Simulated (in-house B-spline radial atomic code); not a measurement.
## How G0W0 and RPA depend on the start: Po⁴⁺

Configuration [Xe] 4f14 5d10 6s2. Computed with an all-electron radial atomic-structure program (B-spline basis): all electrons, scalar-relativistic (spin-free one-electron X2C), finite nucleus, each spin shell either full or empty, empty states to l = 9 with an (l + 1/2)⁻⁴ tail; G0W0 by contour deformation at full frequency.

Without the two-electron picture change, the correlation of inner shells comes somewhat too large for so heavy an element.

```csv
start,mean-field 6s (eV),G0W0 (eV),QP weight,RPA correlation (Eh)
Hartree-Fock,-56.94,?,?,?
LDA VWN5,-54.26,-59.60,0.961,-7.3264
PBE,-53.74,-59.54,0.961,-7.3196
PBE0,-54.82,-59.41,0.965,-7.2012
r2SCAN,-53.87,-59.47,0.963,-7.2421
HSE06,-54.42,-59.44,0.964,-7.2092
B3LYP (VWN-RPA),-54.82,-59.50,0.964,-7.2259
SCAN,-54.10,-59.49,0.963,-7.2478
TPSS,-53.52,-59.52,0.961,-7.3013
BHandHLYP,-55.91,-59.36,0.969,-7.0901
CAM-B3LYP,-56.48,-59.45,0.969,-7.1842
LC-wPBE,-57.67,?,?,?
wB97X,-57.23,-59.32,0.971,-7.1672
PBEsol,-53.83,-59.55,0.961,-7.3225
BLYP,-53.78,-59.61,0.960,-7.321
r2SCAN0,-54.99,-59.38,0.967,-7.1484
LDA exchange-only,-52.77,-59.68,0.961,-7.3258
```

What G0W0 level, weight and RPA correlation energy follow from the LC-wPBE start?

G0W0 level -59.35 eV, weight 0.972, RPA correlation -7.1986 hartree.

What G0W0 level, weight and RPA correlation energy follow from the Hartree-Fock start?

G0W0 level -59.14 eV, weight 0.975, RPA correlation -6.8825 hartree.

How much of the dependence on the start does G0W0 remove?

The mean-field levels span 4.9 eV and the G0W0 levels 0.536 eV. Against 57 ± 1.9 eV (NIST, tabulated theory) the G0W0 removal energies are off by +2.14 to +2.68 eV, with spin-orbit coupling, Breit and QED terms left out.

Timing: 15 timed runs behind this needed 18 to 26 s of wall time each (median 23 s), on one thread (processor not recorded).
